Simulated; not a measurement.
The numbers below are computed, except where a source is named.
Question: Coulomb parameter of the 4d shell of the technetium ion Tc3+ in the model configuration [Kr] 4d3 5s1, as a second difference U = [E(n + 0.5) + E(n - 0.5) - 2 E(n)] / (0.5)^2 with all orbitals relaxed. "Bare": the charge of the atom changes with n. "Screened": the 5s shell takes up the change at fixed total charge, which measures U(4d,4d) + U(5s,5s) - 2 U(4d,5s). Code: a radial shooting solver on a logarithmic mesh with Libxc functionals. Model: scalar-relativistic Kohn-Sham, PBE, spin-unpolarised, spherical densities, point nucleus. Estimate both.

Answer: U(bare) = 13.706 eV, U(screened by 5s) = 1.835 eV, against the Slater integral F0(4d,4d) = 16.712 eV with frozen orbitals.

Run times: 5 timed runs behind this took 0.12 to 0.13 s of wall time each (median 0.13 s), on one thread (processor not recorded).
